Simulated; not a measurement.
All-electron atom: Po2+ in [Xe] 4f14 5d8 6s2 6p4 (not the ground configuration).

All-electron calculation, non-relativistic Kohn-Sham, PBE, spin-unpolarised, spherical densities, point nucleus; relativity is left out, which matters for an element this heavy. Program: a radial shooting solver on a logarithmic mesh with Libxc functionals.

Energy parts (Ry):
total: -41352.9073
kinetic: 41343.7047
electron-nucleus: -98156.8005
Hartree: 16211.2967
exchange-correlation: -751.1083

Orbitals (lengths in bohr, moments of r in powers of bohr):
[
 {"orbital": "1s", "occ.": "2", "eigenvalue (Ry)": "-6108.434", "<1/r>": "83.45"},
 {"orbital": "2s", "occ.": "2", "eigenvalue (Ry)": "-1037.546", "<1/r>": "19.70"},
 {"orbital": "2p", "occ.": "6", "eigenvalue (Ry)": "-1000.243", "<1/r>": "19.74"},
 {"orbital": "3s", "occ.": "2", "eigenvalue (Ry)": "-252.1218", "<1/r>": "7.683"},
 {"orbital": "3p", "occ.": "6", "eigenvalue (Ry)": "-234.2722", "<1/r>": "7.642"},
 {"orbital": "3d", "occ.": "10", "eigenvalue (Ry)": "-200.9567", "<1/r>": "7.582"},
 {"orbital": "4s", "occ.": "2", "eigenvalue (Ry)": "-59.34529", "<1/r>": "3.406"},
 {"orbital": "4p", "occ.": "6", "eigenvalue (Ry)": "-51.42343", "<1/r>": "3.322"},
 {"orbital": "4d", "occ.": "10", "eigenvalue (Ry)": "-36.76575", "<1/r>": "3.153"},
 {"orbital": "4f", "occ.": "14", "eigenvalue (Ry)": "-16.79283", "<1/r>": "2.862"},
 {"orbital": "5s", "occ.": "2", "eigenvalue (Ry)": "-12.30798", "<1/r>": "1.496"},
 {"orbital": "5p", "occ.": "6", "eigenvalue (Ry)": "-9.52299", "<1/r>": "1.400"},
 {"orbital": "5d", "occ.": "8", "eigenvalue (Ry)": "-4.86005", "<1/r>": "1.173"},
 {"orbital": "6s", "occ.": "2", "eigenvalue (Ry)": "-2.46387", "<1/r>": "0.6137"},
 {"orbital": "6p", "occ.": "4", "eigenvalue (Ry)": "-1.76926", "<1/r>": "0.5343"}
]

The highest occupied level is 6p at -24.072 eV. Summed over all electrons, <r^2> = 61.10 bohr^2, which gives a Langevin (diamagnetic) susceptibility term of -48.4 x 10^-6 cm^3/mol.

Run on one thread of a shared host, so times are rough (Arm Neoverse N1): 0.18 s of CPU time, 0.18 s wall, 15 iterations on 2587 mesh points.
